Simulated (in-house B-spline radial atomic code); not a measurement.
**Binding energies in Mt XXXIII (Mt32+)**

NIST's tabulated ground configuration is [Xe] 4f14 5d9; each binding energy is the energy of the ion with one electron taken from that subshell, relaxed, less that of the parent. Level of theory: Dirac-Hartree-Fock, average of configuration, Fermi nucleus of rms radius 6.01962 fm; calculated with an all-electron radial atomic-structure program (B-spline basis). Energies include first-order Breit, QED and recoil terms.

```json
{"subshell": "1s", "X-ray name": "K", "binding energy (eV)": "178283", "-ε (eV)": "179758.7", "relaxation (eV)": "109.9"}
{"subshell": "2s", "X-ray name": "L1", "binding energy (eV)": "36753.1", "-ε (eV)": "37023.9", "relaxation (eV)": "58.8"}
{"subshell": "2p1/2", "X-ray name": "L2", "binding energy (eV)": "35686", "-ε (eV)": "35973.6", "relaxation (eV)": "66.5"}
{"subshell": "2p3/2", "X-ray name": "L3", "binding energy (eV)": "26512.3", "-ε (eV)": "26672.0", "relaxation (eV)": "55.4"}
{"subshell": "3s", "X-ray name": "M1", "binding energy (eV)": "10564.6", "-ε (eV)": "10640.0", "relaxation (eV)": "28.4"}
{"subshell": "3p1/2", "X-ray name": "M2", "binding energy (eV)": "10067", "-ε (eV)": "10145.9", "relaxation (eV)": "30.6"}
{"subshell": "3p3/2", "X-ray name": "M3", "binding energy (eV)": "7844.4", "-ε (eV)": "7891.8", "relaxation (eV)": "24.9"}
{"subshell": "4s", "X-ray name": "N1", "binding energy (eV)": "3677.2", "-ε (eV)": "3699.5", "relaxation (eV)": "9.3"}
{"subshell": "4p1/2", "X-ray name": "N2", "binding energy (eV)": "3439.3", "-ε (eV)": "3461.9", "relaxation (eV)": "9.7"}
{"subshell": "4p3/2", "X-ray name": "N3", "binding energy (eV)": "2801.1", "-ε (eV)": "2813.8", "relaxation (eV)": "7.2"}
{"subshell": "4f5/2", "X-ray name": "N6", "binding energy (eV)": "1845.6", "-ε (eV)": "1854.7", "relaxation (eV)": "8.6"}
{"subshell": "4f7/2", "X-ray name": "N7", "binding energy (eV)": "1815", "-ε (eV)": "1823.2", "relaxation (eV)": "8.2"}
{"subshell": "5s", "X-ray name": "O1", "binding energy (eV)": "1580.4", "-ε (eV)": "1586.1", "relaxation (eV)": "1.7"}
{"subshell": "5p1/2", "X-ray name": "O2", "binding energy (eV)": "1470.6", "-ε (eV)": "1476.1", "relaxation (eV)": "1.7"}
{"subshell": "5p3/2", "X-ray name": "O3", "binding energy (eV)": "1273.5", "-ε (eV)": "1276.3", "relaxation (eV)": "1.2"}
{"subshell": "5d", "X-ray name": "O4,5", "binding energy (eV)": "1086.7", "-ε (eV)": "1088.5", "relaxation (eV)": "1.0"}
```

Relaxation = -ε minus the binding energy without Breit, QED and recoil terms.

Emission lines follow as differences of binding energies, with λ = 12398.42 eV·Å / E:

| line | holes | energy (eV) | wavelength (Å) |
| --- | --- | --- | --- |
| K-L3 | 1s → 2p3/2 | 151770.7 | 0.081692 |
| K-L2 | 1s → 2p1/2 | 142597.0 | 0.086947 |
| K-M3 | 1s → 3p3/2 | 170438.6 | 0.072744 |
| L1-M3 | 2s → 3p3/2 | 28908.7 | 0.42888 |
| L3-M1 | 2p3/2 → 3s | 15947.7 | 0.77744 |

Q: What screening constant σ does Moseley's law, E = (3/4)·13.6057 eV·(Z - σ)², need for K-L3?

A: σ = -12.96.

Moseley's non-relativistic formula needs a falling, then negative, screening constant for heavy elements, because relativity binds the 1s electron more strongly than the formula allows.

Q: What does it cost to remove both a 1s and a 5p3/2 electron?

A: 179620 eV, which is 58.62 eV more than the two single binding energies together.

Q: What does it cost to remove both a 3p3/2 and a 3p1/2 electron?

A: 18059 eV, which is 147.5 eV more than the two single binding energies together.

Q: What does it cost to remove two 1s electrons?

A: 359500 eV, which is 2937 eV more than the two single binding energies together.

Cost: 26 timed runs behind this took 0.96 to 1.1 s of wall time each (median 1 s), on one thread (processor not recorded).
